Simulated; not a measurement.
Gas-phase reaction R1 + R2 + R3 → P1, each structure at its B3LYP-D3(BJ)/def2-SVP stationary point, reached from a drawn start (curvature not checked).
R1: H6O7Si2 (SMILES O[Si](O)(O)O[Si](O)(O)O), charge 0, multiplicity 1.
P1, FH9O8Si2 (SMILES F.O.O[Si](O)(O)O[Si](O)(O)O) (charge 0, multiplicity 1, Z-matrix in Å and degrees):
```
O
Si 1 1.6735
O 2 1.6368 1 109.12
H 3 0.9777 2 111.68 1 -28.67
O 2 1.6394 3 110.54 4 -151.81
H 5 0.9644 2 117.03 3 34.05
O 2 1.6627 3 115.27 4 86.95
H 7 0.9655 2 116.51 3 74.78
Si 1 1.6877 2 129.78 3 43.11
O 9 1.6111 1 112.45 2 92.72
H 10 1.0070 9 116.50 1 -2.37
O 11 1.6147 10 166.82 9 4.12
H 12 0.9763 11 103.60 10 -53.89
H 12 0.9770 13 102.62 7 -52.37
O 9 1.6405 10 110.20 11 -124.06
H 15 0.9638 9 117.24 10 -168.47
O 9 1.6811 10 112.34 11 111.45
H 17 0.9659 9 114.99 10 31.04
F 14 1.8345 12 154.01 13 55.92
H 19 0.9520 14 94.13 12 2.73
```
R2, HF (SMILES F) (charge 0, multiplicity 1):
```xyz
2

F      0.000     0.000    -0.462
H      0.000     0.000     0.462
```
R3: H2O (SMILES O), charge 0, multiplicity 1.

P less R. No zero-point or thermal terms. One arrangement of each flexible species, with no search for the lowest. No counterpoise correction.

Cores are frozen in the correlated methods.

Programs: an electronic-structure code (Gaussian orbitals). All values are computed, each at the level named.

Total energies in hartree:

```json
[
 {"structure": "R1", "PBE/def2-TZVPP": "-1109.025853", "r2SCAN/def2-TZVPP": "-1109.591231", "CCSD(T)/cc-pV(D+d)Z": "-1107.419913"},
 {"structure": "P1", "PBE/def2-TZVPP": "-1285.834378", "r2SCAN/def2-TZVPP": "-1286.497194", "CCSD(T)/cc-pV(D+d)Z": "-1283.938468"},
 {"structure": "R2", "PBE/def2-TZVPP": "-100.393476", "r2SCAN/def2-TZVPP": "-100.446636", "CCSD(T)/cc-pV(D+d)Z": "-100.228130"},
 {"structure": "R3", "PBE/def2-TZVPP": "-76.380213", "r2SCAN/def2-TZVPP": "-76.423123", "CCSD(T)/cc-pV(D+d)Z": "-76.241267"}
]
```

**Question.** Work out the reaction energy at each level in kcal/mol (1 hartree = 627.50947 kcal/mol), and say how far PBE/def2-TZVPP lies from CCSD(T)/cc-pV(D+d)Z.

**Answer.** 
- PBE/def2-TZVPP: (-1285.834378) − (-1109.025853) − (-100.393476) − (-76.380213) = -0.034836 hartree = -21.86 kcal/mol
- r2SCAN/def2-TZVPP: (-1286.497194) − (-1109.591231) − (-100.446636) − (-76.423123) = -0.036204 hartree = -22.72 kcal/mol
- CCSD(T)/cc-pV(D+d)Z: (-1283.938468) − (-1107.419913) − (-100.228130) − (-76.241267) = -0.049158 hartree = -30.85 kcal/mol
PBE/def2-TZVPP less CCSD(T)/cc-pV(D+d)Z: 8.99 kcal/mol. CCSD(T)/cc-pV(D+d)Z is only the level counted from, and no exact or measured value. P1 is a hydrogen-bonded complex of the three reactants, and without a counterpoise correction the small double-zeta basis makes CCSD(T) bind it too strongly (basis-set superposition). The difference therefore mixes basis and method, and isn't a measure of PBE's own miss.

The program is a quantum-chemistry and plane-wave code.
